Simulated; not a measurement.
Reactions of CH4FGaS (`[CH3][Ga]([F])[SH]`).

Gas-phase electronic energies from the program, PBE0-D4/def2-TZVP geometries. CBS: MP2 limit from def2 TZ/QZ plus the TZ coupled-cluster correction, frozen cores. This one scheme is used for every species, atoms too. Open shells (•) are unrestricted, without spin–orbit coupling. Spin–orbit coupling would lower the free atoms: a little for C, F, S; clearly for Ga. def2 core potentials past Kr. Bonds to Ga, I are less sure, by a few kJ/mol each and by 10 to 20 or more in all where they break to atoms, as the def2 sets lack core-valence functions. Scalar relativity is left out up to krypton. One conformer a species, not always the lowest.

Q: Order these by ΔE at CCSD(T)/CBS, lowest first. (Estimate.)
A. `[CH3][Ga]([F])[SH]` + H–F → `[F][Ga]([F])[SH]` + CH₄
B. `[CH3][Ga]([F])[SH]` → C• + F• + Ga• + 4 H• + S•
C. `[CH3][Ga]([F])[SH]` + H₂ → `[CH3][GaH][SH]` + H–F
D. `[CH3][Ga]([F])[SH]` + HI → `[CH3][Ga]([F])[I]` + H₂S

A: A (-0.74 eV), D (-0.43 eV), C (+0.76 eV), B (+28.15 eV).

Largest T1 diagnostic: 0.014, for `[F][Ga]([F])[SH]`.

Wall-clock times of runs on species here (2 to 8 atoms): PBE0-D4/def2-TZVP relaxation (9 runs), 0.15 to 90 s each; PBE0-D4/def2-TZVP vibrational analysis (9 runs), 0.15 s to 2 min each. They ran on 2 to 4 threads of AMD EPYC 7B13 or Arm Neoverse V1 (where recorded). Some hosts were shared, so the times are rough. The program was a development build.
